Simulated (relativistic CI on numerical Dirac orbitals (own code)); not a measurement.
## Slater and spin-orbit integrals, Mc⁵⁷⁺

These numbers are calculated, not measured: Dirac-Coulomb-Breit CI, KLI orbitals optimised for each configuration, a model potential for QED, unscaled Slater integrals (own radial code, finite nucleus).

Slater integrals F^k, G^k are unscaled and averaged over j, outside the closed core [Ar] 3d10; ζ comes from projecting the Hamiltonian with its Breit term on Σ l·s of the shell.

- 4s²4p⁶4d¹⁰4f¹²: F^2(4f,4f) = 464730, F^4(4f,4f) = 304480, F^6(4f,4f) = 223190, ζ(4f) = 103310 cm⁻¹; <r>(4f) = 0.2283, <r^2>(4f) = 0.05931 (bohr units).
- 4s²4p⁶4d⁹4f¹³: ζ(4d) = 483050, F^2(4d,4f) = 408540, F^4(4d,4f) = 264770, G^1(4d,4f) = 410770, G^3(4d,4f) = 284930, G^5(4d,4f) = 209820, ζ(4f) = 102790 cm⁻¹; <r>(4d) = 0.2454, <r^2>(4d) = 0.06913, <r>(4f) = 0.2286, <r^2>(4f) = 0.05942 (bohr units).
- 4s²4p⁶4d¹⁰4f¹¹5s: F^2(4f,4f) = 466980, F^4(4f,4f) = 306040, F^6(4f,4f) = 224360, ζ(4f) = 104470, G^3(4f,5s) = 70254 cm⁻¹; <r>(4f) = 0.2274, <r^2>(4f) = 0.05881, <r>(5s) = 0.3886, <r^2>(5s) = 0.1691 (bohr units).

Averages of the first 10 configurations, taken without configuration mixing, which lowers the lowest level and can move excited configurations by several eV; other configurations of the list can lie among them:

```csv
Configuration,Parity,States,Average energy above the lowest level (eV)
4s²4p⁶4d¹⁰4f¹²,even,91,43.3
4s²4p⁶4d⁹4f¹³,odd,140,632.8
4s²4p⁶4d¹⁰4f¹¹5s,odd,728,548.7
4s²4p⁶4d⁸4f¹⁴,even,45,1226.8
4s²4p⁶4d¹⁰4f¹⁰5s²,even,1001,1072.2
4s²4p⁵4d¹⁰4f¹³,even,84,1428.2
4s²4p⁶4d¹⁰4f¹¹5p,even,2184,906.3
4s²4p⁶4d¹⁰4f¹⁰5s5p,odd,12012,1425.1
4s²4p⁶4d⁹4f¹²5s,even,1820,1133.6
4s²4p⁴4d¹⁰4f¹⁴,even,15,2814.6
```

Timing: the calculation behind this took 1.8 s (wall time) on one thread (processor not recorded).
